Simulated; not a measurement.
Reaction (ligand exchange at the Si–C bond): `C[SiH2]C=C(F)F` + `CCO` → `CCO[SiH2]C` + `C=C(F)F`

Program: an electronic-structure code. Geometries: PBE0-D4/def2-TZVP. ΔE: electronic, gas phase. CBS: MP2 limit from def2 TZ/QZ plus the TZ coupled-cluster correction, frozen cores. Functionals use def2-TZVPP. B3LYP here is the variant with VWN-RPA as its local correlation; programs differ in this. One conformer a species, not always the lowest.

```json
{"level": "B3LYP-D4", "ΔE (eV)": "-0.90"}
{"level": "ωB97X-V", "ΔE (eV)": "-0.86"}
{"level": "PBE0", "ΔE (eV)": "-0.79"}
{"level": "MP2/def2-TZVPP", "ΔE (eV)": "-0.87"}
{"level": "CCSD(T)/def2-TZVPP", "ΔE (eV)": "-0.87"}
{"level": "SCS-MP2/def2-QZVPP", "ΔE (eV)": "-0.90"}
{"level": "HF/CBS(def2)", "ΔE (eV)": "-1.04"}
{"level": "CCSD/CBS(def2)", "ΔE (eV)": "-0.89"}
```

(1) What does CCSD(T)/CBS give? (An estimate is asked.)

Largest T1 diagnostic among the species: 0.012.

## Answers

(1) The calculation gave: -0.87 eV. The listed levels differ from it by -0.03, 0.01, 0.08, 0.00, 0.00, -0.03, -0.17, -0.02 eV.

In def2-TZVPP, CCSD(T) changes the Hartree–Fock value by +0.16 eV (the triples alone add +0.03 eV) and MP2 changes it by +0.16 eV. From PBE to PBE0 (25 % exact exchange), in def2-TZVPP and without D4, ΔE moves by −0.04 eV.

CCSD(T)/CBS has its own doubt, a few kJ/mol and more with outer-core shells, so smaller differences from it don't rank the levels.

Wall times of runs on species here (6 to 15 atoms): PBE0-D4/def2-TZVPP single point (4 runs), 2.2 to 6.5 s each on 2 to 4 threads, plus one NVIDIA H100 GPU for one of the runs; PBE0-D4/def2-TZVP vibrational analysis (2 runs), 63 to 80 s each on 2 threads. They ran on AMD EPYC 7R13 or Arm Neoverse N1 (where recorded). Some hosts and some GPUs were shared, and the program was a development build.
